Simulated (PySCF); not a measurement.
**Computed structure and properties of LrOCl**

System: LrOCl (singlet); start: template (Cs). Method: PySCF 2.14.0, RKS PBE0, Lr Stuttgart RSC 1997 with ECP60, O def2-SVP, Cl def2-SVP; non-relativistic Hamiltonian with scalar-relativistic core potentials where named; density fitting; no spin-orbit coupling.

Input of the relaxation:

```python
mol = gto.M(atom='''
Lr     0.17972     0.00000    -0.15498
O      1.81022     0.00000     0.57472
Cl    -2.17508     0.00000     0.89882''',
    basis={'Lr': 'Stuttgart RSC 1997', 'O': 'def2-SVP', 'Cl': 'def2-SVP'},
    ecp={'Lr': 'Stuttgart RSC 1997'},
    charge=0, spin=0)
mf = dft.RKS(mol, xc='PBE0')
mf.grids.atom_grid = (50, 194)  # f atoms: unpruned, at least (60, 302)
mf = mf.density_fit()  # fitting sets: Lr AutoAux, O def2-universal-JKFIT, Cl def2-universal-JKFIT
mf.conv_tol = 1e-08; mf.max_cycle = 55
mf.kernel(dm0)  # dm0: converged density of the start geometry
# quasi-Newton relaxation in Cartesian coordinates to a largest gradient under 0.00045 Eh/bohr, steps kept in the point group
```

Run from Python with OMP_NUM_THREADS=2; the lines above give its settings. Where DIIS fails, smearing, a level shift and second-order steps follow.
It took 24 s on 2 threads of AMD EPYC 9R45 96-Core Processor (Zen 5) (shared host), from the converged density of the start.

Course of the relaxation:

```tsv
step	energy above end (eV)	largest force component within the symmetry (eV/Å)
0	0.3465	2.838
1	0.1514	0.998
2	0.0653	1.191
3	0.0108	0.694
4	0.0008	0.183
5	0.0000	0.025
6	0.0000	0.015
```

Relaxed geometry (Cs):

```xyz
3

Lr    0.1346    0.0000   -0.3861
O     1.5824    0.0000    0.7371
Cl   -1.9021    0.0000    0.9675
```

| contact | Å |
| --- | --- |
| Lr1–O2 (O) | 1.832 |
| Lr1–Cl3 (Cl) | 2.445 |

On the finer grid (75, 302):

The HOMO is -7.06 eV, the LUMO is -3.19 eV and the dipole about the centre of mass is 7.53 D. The set of Mulliken populations of Lr1 outside the core potential is s 4.38, p 12.30, d 11.45, f 14.13 and the D3(BJ) dispersion energy (not in the energies) is -0.056 eV.

```
atom  Mulliken (e)  Löwdin (e)  spin (e)
 Lr1          0.75        0.00      0.00
  O2         -0.46       -0.22      0.00
 Cl3         -0.29        0.22      0.00
```

On the grid (50, 194), as all that follows. Harmonic modes: a minimum; lowest 159 cm⁻¹ (negative: unstable), highest 838 cm⁻¹, zero-point energy 0.082 eV.

Rigid scan of O along the line from its metal:

| distance to O2 (Å) | energy (eV) |
| --- | --- |
| 1.53 | 2.973 |
| 1.63 | 1.102 |
| 1.73 | 0.232 |
| 1.83 | 0.000 |
| 1.93 | 0.164 |
| 2.03 | 0.562 |
| 2.13 | 1.089 |
| 2.28 | 1.974 |

Taking off one Cl (charge -1, singlet; the rest: singlet) in vacuum, both parts rigid, costs 9.18 eV; the small basis without counterpoise inflates it. Most of it is the attraction of opposite charges; other ways to part are cheaper, and one spin state was tried for the rest.

Rigid scan of Cl along the line from its metal:

| distance to Cl3 (Å) | energy (eV) |
| --- | --- |
| 2.15 | 0.812 |
| 2.25 | 0.314 |
| 2.35 | 0.069 |
| 2.45 | 0.000 |
| 2.55 | 0.052 |
| 2.65 | 0.187 |
| 2.85 | 0.595 |
| 3.15 | 1.323 |
| 3.55 | 2.230 |
| 4.05 | 3.122 |

One start shape was tried, so this needn't be the lowest isomer.

No other spin state of this charge was computed.
